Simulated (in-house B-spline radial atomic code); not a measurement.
**CAM-B3LYP excitations of the rutherfordium ion Rf⁴⁺**

Method: CAM-B3LYP. Computed with a B-spline radial code for spherical atoms: linear response of the closed shell [Rn] 5f14 with the functional's adiabatic kernel; scalar-relativistic (spin-free one-electron X2C), finite nucleus, no spin-orbit coupling, no double excitations, S, P, D and F terms only; shells from n = 4 respond. Only terms of natural parity with L up to 3 were computed.

Spin-orbit coupling is strong here, so these LS terms don't match observed levels.

Command:
```bash
python run_td.py task.json out
```
Settings (radii: box in bohr, nucleus in fm):
```
Z                        104
electrons                100
configuration            [Rn] 5f14
hamiltonian              x2c
method                   camb3lyp
box_radius               19.1
rms_radius               5.95324
intervals                70
```

Cost of the run: 17 s on 1 thread of Arm Neoverse N1, on a shared host.

The lowest states, in the order of their Tamm-Dancoff energies; the method's threshold (minus the highest occupied level) is 60.11 eV. Labels give the largest channel, * marks a mixed state, and oscillator strengths are full-response dipole values. Semilocal kernels can invert the small singlet-triplet splittings of Rydberg terms. Energies in eV:

| state | full response | Tamm-Dancoff | oscillator strength |
| --- | --- | --- | --- |
| 5f → 6d 3P | 19.245 | 19.306 | - |
| 5f → 6d 3F | 19.805 | 19.834 | - |
| 5f → 7s 3F | 20.230 | 20.235 | - |
| 5f → 7s 1F* | 20.357 | 20.360 | - |
| 5f → 6d 1F* | 20.522 | 20.534 | - |
| 5f → 6d 1P | 21.717 | 22.026 | 0.338 |
| 5f → 7p 3D | ? | ? | - |
| 5f → 7p 1D | 30.32 | 30.33 | - |
| 6p → 6d 3P | 34.61 | 34.68 | - |
| 6p → 6d 3F | ? | ? | - |

**Question.** Where does 5f → 7p 3D lie?

**Answer.** At 29.978 eV in full response, 29.983 eV in Tamm-Dancoff.

**Question.** Where does 6p → 6d 3F lie?

**Answer.** At 35.16 eV in full response, 35.22 eV in Tamm-Dancoff.

**Question.** How large is the singlet-triplet splitting of 5f → 7s (F terms) in Tamm-Dancoff?

**Answer.** 0.126 eV, from the unrounded values.

**Question.** What polarisabilities and dispersion coefficient does the method give?

**Answer.** Dipole 4.484 bohr³, quadrupole 7.288 bohr⁵, C6 28.62 hartree·bohr⁶ for two such species.
